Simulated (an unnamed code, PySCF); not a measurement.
Process, species as SMILES: COC(=O)/C=C\F + 4 C (CH4) + O (H2O) → C=C (C2H4) [ethene] + C=O (CH2O) + CC (C2H6) + CF (CH3F) [fluoromethane] + 2 CO (CH4O)
Each molecule is optimised on its own at B3LYP-D3(BJ)/def2-TZVP (unnamed code), one conformer each, not searched for the lowest. Frequencies are from the unnamed code or PySCF.

Quantity: bond separation energy (enthalpy at 298 K, with B3LYP-D3(BJ) rigid-rotor harmonic-oscillator terms), in kcal/mol. Valence correlation only, unless marked. No spin-orbit coupling. Non-relativistic. CBS(X,Y): correlation extrapolated as X^-3; Hartree-Fock from the larger set. [CCSD(T)-MP2]/basis is that difference in the basis named.

RI-MP2/CBS(cc-pVTZ,cc-pVQZ)+[CCSD(T)-MP2]/cc-pVTZ (unnamed code) gives 57.0 kcal/mol.

Task: Another calculation gave 57.6 kcal/mol. Which level was it?
(A) B2PLYP/def2-TZVPD (unnamed code)
(B) SVWN5/def2-TZVPD (unnamed code)
(C) PBE/def2-TZVPD (unnamed code)
(D) r2SCAN/def2-TZVPD (unnamed code)

Result: A, B2PLYP/def2-TZVPD (unnamed code). The others give 64.8 (r2SCAN), 60.6 (PBE), 69.7 (SVWN5) kcal/mol.
